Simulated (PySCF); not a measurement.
SMILES CC(C)C(C)C(C)C, C8H18

Geometry:
```tsv
atom	x (Å)	y (Å)	z (Å)
C1	-2.503	0.878	0.104
C2	-1.335	-0.095	0.253
C3	-1.695	-1.423	-0.407
C4	-0.017	0.506	-0.284
C5	0.341	1.803	0.442
C6	1.156	-0.500	-0.295
C7	1.542	-1.002	1.093
C8	2.377	0.044	-1.032
H9	-3.438	0.424	0.467
H10	-2.352	1.810	0.667
H11	-2.655	1.147	-0.955
H12	-1.199	-0.282	1.335
H13	-0.968	-2.218	-0.189
H14	-1.753	-1.315	-1.504
H15	-2.678	-1.775	-0.058
H16	-0.203	0.760	-1.346
H17	-0.403	2.590	0.258
H18	1.311	2.199	0.112
H19	0.396	1.651	1.533
H20	0.814	-1.372	-0.877
H21	1.911	-0.182	1.731
H22	0.696	-1.474	1.615
H23	2.347	-1.750	1.027
H24	2.866	0.861	-0.479
H25	3.131	-0.747	-1.171
H26	2.108	0.428	-2.028
```

Computed, not measured: TDDFT CAM-B3LYP/def2-SVPD excited states, vertical, gas phase in PySCF 2.14.0. Geometry: PBE0-D3(BJ)/def2-SVP.

(1) How strongly do the lowest singlets absorb one photon, and two photons of half the energy?

Answers

(1) δ for parallel linear polarisation; σ at the peak of a Lorentzian of half width 0.1 eV, single beam; Ω is circular over linear.
| state | E (eV) | f | photon λ (nm) | δ (au) | σ (GM) | Ω | main |
| --- | --- | --- | --- | --- | --- | --- | --- |
| S1 | 8.42 | 0.016 | 294 | 10.9 | 0.28 | 1.49 | HOMO→LUMO 0.87 |
| S2 | 8.53 | 0.017 | 291 | 30.4 | 0.81 | 0.73 | HOMO−1→LUMO 0.87 |
| S3 | 8.75 | 0.017 | 283 | 18.8 | 0.53 | 0.61 | HOMO−2→LUMO 0.84 |
| S4 | 8.93 | 0.004 | 278 | 7.7 | 0.23 | 1.28 | HOMO→LUMO+2 0.64, HOMO→LUMO+1 0.20 |
| S5 | 9.02 | 0.037 | 275 | 16.6 | 0.49 | 0.65 | HOMO−1→LUMO+2 0.52, HOMO−1→LUMO+3 0.12 |
| S6 | 9.05 | 0.006 | 274 | 16.4 | 0.49 | 1.34 | HOMO→LUMO+1 0.49, HOMO→LUMO+2 0.14 |

Among these, the strongest one-photon state is S5, the strongest two-photon state S2, with a dipole change of 1.2 D (relaxed, norm of the difference vector).

Cost: the PySCF run behind this (26 atoms in its input) took 2 min of wall time on one thread of Arm Neoverse V2. The host was shared with other jobs, which can slow a run.
